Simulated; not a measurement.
Results of a calculation; reference values are marked as such.
Ac IV, configuration [Rn]. Code: a radial shooting solver on a logarithmic mesh with Libxc functionals. Model: scalar-relativistic Kohn-Sham, LDA (Slater exchange, Perdew-Wang correlation), spin-polarised, spherical densities, point nucleus.

Normalised radial functions P(r) = r R(r), r in bohr:

```
   r/bohr * 5p, o 6s (the largest magnitude, 1.34, reaches the edge; | marks zero, & curves that meet)
0.0005645                             *o
 0.000652                             *o
 0.000759                             *o
0.0008766                             *o
  0.00102                             *o
 0.001179                             *o
 0.001361                             *o
 0.001584                             * o
  0.00183                             * o
  0.00213                             * o
  0.00246                             * o
 0.002864                             * o
 0.003308                             |*o
  0.00382                             |*o
 0.004447                             |*o
 0.005136                             |*o
 0.005979                             | &
 0.006905                             | &
 0.007975                             | &
 0.009284                             | o*
  0.01072                             | o*
  0.01248                             |o  *
  0.01441                             |o   *
  0.01665                             o     *
  0.01938                            o|     *
  0.02238                           o |      *
  0.02606                          o  |       *
  0.03009                          o  |       *
  0.03503                         o   |      *
  0.04046                         o   |      *
  0.04672                          o  |    *
  0.05439                           o |  *
  0.06282                            o*
  0.07313                         *   |o
  0.08446                      *      |  o
  0.09754                   *         |    o
   0.1136                  *          |    o
   0.1311                   *         |    o
   0.1527                       *     | o
   0.1763                            &|
   0.2053                         o   |     *
    0.237                      o      |           *
   0.2738                      o      |              *
   0.3187                        o    |             *
   0.3681                            o|        *
   0.4285                             *   o
   0.4948                  *          |        o
   0.5715         *                   |          o
   0.6653   *                         |        o
   0.7684  *                          |   o
   0.8945     *                   o   |
    1.033          *       o          |
    1.193             o  *            |
    1.389          o          *       |
    1.604          o              *   |
    1.867             o             * |
    2.157                 o          *|
    2.511                     o       *
    2.899                         o   *
    3.348                           o *
    3.898                            o*
    4.502                             &
    5.241                             &
    6.053                             &
```

5p: eigenvalue -197.17 eV, 3 radial nodes at r = 0.0624, 0.179, 0.427 bohr, <r> = 0.804 bohr, 90 % of the charge inside 1.15 bohr. 6s: eigenvalue -62.508 eV, 5 radial nodes at r = 0.0163, 0.0666, 0.171, 0.379, 0.834 bohr, <r> = 1.58 bohr, 90 % of the charge inside 2.25 bohr.

The calculation behind this took 0.28 s on one thread (processor not recorded).
